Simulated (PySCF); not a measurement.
Job file and geometry (Å, from GFN2-xTB) of an NMR shielding run on `[BH3-][AsH2+][C@H](C)CC=C`, C$_{5}$H$_{14}$AsB, GIAO PBE0/pcSseg-1 NMR shielding, non-relativistic, gas phase (PySCF 2.14.0, density-fitted response routines); density fitting, a coarse starting grid and PySCF grid level 2 are the driver's defaults:

```
$ OMP_NUM_THREADS=1 python probes_run.py task.json out

{"job": {"kind": "nmr", "xc": "PBE0", "basis": "pcSseg-1"}, "charge": 0, "multiplicity": 1}
B     -2.406789    -1.046689     1.273392
As    -1.422029    -0.530555    -0.451389
C      0.020067     0.835058    -0.437208
C     -0.147297     1.828315    -1.579364
C      1.393212     0.156656    -0.478647
C      1.528361    -0.834397     0.633659
C      2.392539    -0.736566     1.625240
H     -2.853950     0.012837     1.604118
H     -1.575987    -1.463993     2.015660
H     -3.232702    -1.839728     0.949631
H     -0.820042    -1.507882    -1.411621
H     -2.294877     0.053539    -1.505300
H     -0.071876     1.365875     0.521282
H     -1.119041     2.323109    -1.513408
H     -0.084562     1.318419    -2.541546
H      0.628533     2.594347    -1.546720
H      2.183738     0.909525    -0.407277
H      1.502262    -0.360839    -1.439644
H      0.833475    -1.673687     0.589705
H      3.089627     0.083994     1.688491
H      2.448418    -1.470395     2.410473
```

Problem. What does the program print?

Solution. 
```
coarse grid: 73024 points
cycle   1  E = -2458.7081331695  dE = -2.828e-01  |g| = 8.674e-01  |ddm| = 3.962e+00
cycle   2  E = -2458.7001494165  dE =  7.984e-03  |g| = 7.887e-01  |ddm| = 1.216e+00
cycle   3  E = -2458.8016554514  dE = -1.015e-01  |g| = 9.335e-02  |ddm| = 7.249e-01
cycle   4  E = -2458.8029518185  dE = -1.296e-03  |g| = 3.778e-02  |ddm| = 1.215e-01
cycle   5  E = -2458.8033145176  dE = -3.627e-04  |g| = 9.304e-03  |ddm| = 3.969e-02
cycle   6  E = -2458.8033349644  dE = -2.045e-05  |g| = 2.992e-03  |ddm| = 1.065e-02
cycle   7  E = -2458.8033371026  dE = -2.138e-06  |g| = 8.161e-04  |ddm| = 2.969e-03
final grid: 155536 points
cycle   8  E = -2458.8034141764  dE = -8.574e-08  |g| = 1.009e-03  |ddm| = 3.641e-03
cycle   9  E = -2458.8034138623  dE =  3.140e-07  |g| = 1.476e-03  |ddm| = 2.453e-03
cycle  10  E = -2458.8034144437  dE = -5.814e-07  |g| = 1.633e-04  |ddm| = 1.437e-03
cycle  11  E = -2458.8034144506  dE = -6.848e-09  |g| = 2.924e-05  |ddm| = 1.569e-04
cycle  12  E = -2458.8034144508  dE = -1.864e-10  |g| = 7.956e-06  |ddm| = 3.142e-05
converged SCF energy = -2458.8034144508

GIAO shielding tensors (ppm)
atom      isotropic    diamagn.    paramagn.     s11        s22        s33       span
  0 B      142.892     188.975     -46.083    131.833    138.157    158.687     26.853
  1 As    1406.032    2879.860   -1473.827   1231.419   1279.802   1706.877    475.458
  2 C      146.965     250.267    -103.302    133.677    150.605    156.613     22.936
  3 C      160.456     246.713     -86.257    138.371    159.016    183.982     45.611
  4 C      138.140     249.726    -111.586    123.863    137.934    152.624     28.760
  5 C       41.126     259.323    -218.197    -81.940     49.655    155.664    237.603
  6 C       63.359     252.951    -189.593    -49.145     81.118    158.104    207.249
  7 H       30.281      29.450       0.831     26.292     28.368     36.182      9.890
  8 H       30.347      29.760       0.587     25.792     29.860     35.387      9.596
  9 H       30.420      28.778       1.642     26.256     27.946     37.057     10.802
 10 H       27.498      31.934      -4.437     21.152     23.732     37.609     16.458
 11 H       27.754      31.919      -4.165     20.660     23.856     38.746     18.086
 12 H       29.640      34.225      -4.584     26.746     28.124     34.051      7.305
 13 H       30.119      30.207      -0.088     24.922     28.506     36.929     12.007
 14 H       30.463      30.788      -0.325     26.436     28.930     36.025      9.589
 15 H       30.186      29.575       0.611     25.103     27.405     38.050     12.947
 16 H       29.318      33.096      -3.779     25.139     27.956     34.858      9.718
 17 H       29.549      32.589      -3.040     26.855     28.329     33.465      6.610
 18 H       25.498      33.704      -8.206     21.549     23.124     31.819     10.270
 19 H       26.184      31.013      -4.829     22.484     25.325     30.744      8.260
 20 H       26.264      29.569      -3.305     23.008     24.933     30.849      7.841
```

Relativistic effects, spin–orbit coupling among them, are left out; they matter for As and for the light atoms bonded to it.

Size and cost of the density-fitted run: 213 basis functions, 84 s wall time on 1 thread of an Arm Neoverse N1, shared host; peak memory 0.88 GiB.
